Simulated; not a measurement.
Values are calculated unless marked as measured or tabulated.
Valence configurations of Sg+ (all share [Rn]). Code: a radial shooting solver on a logarithmic mesh with Libxc functionals. Model: Dirac Kohn-Sham, LDA (Slater exchange, Perdew-Wang correlation), spin-unpolarised, spherical densities, point nucleus; open shells fill j = l - 1/2 first. Order these by energy: 5f14 6d3 7s1.5 7p0.5; 5f14 6d4 7s1; 5f14 6d3 7s1 7p1; 5f13.5 6d3.5 7s1 7p1; 5f13 6d4 7s1 7p1; 5f14 6d2 7s2 7p1; 5f14 6d3 7s2; 5f13.5 6d3.5 7s2; 5f13 6d3 7s2 7p1; 5f12 6d5 7s2.

Answer. From the lowest, in eV above it: 5f14 6d3 7s2 0.000; 5f14 6d4 7s1 1.829; 5f14 6d3 7s1.5 7p0.5 2.781; 5f14 6d2 7s2 7p1 4.454; 5f14 6d3 7s1 7p1 5.591; 5f13.5 6d3.5 7s2 12.192; 5f13.5 6d3.5 7s1 7p1 17.897; 5f13 6d3 7s2 7p1 30.873; 5f13 6d4 7s1 7p1 31.237; 5f12 6d5 7s2 57.021. NIST lists [Rn] 5f14 6d3 7s2 as the ground configuration; this level of theory agrees among the configurations tried. The energies are those of spherical spin-averaged densities, not of single terms.

Time and hardware: 10 timed runs behind this needed 0.24 to 0.27 s of wall time each (median 0.25 s), on one thread (processor not recorded).
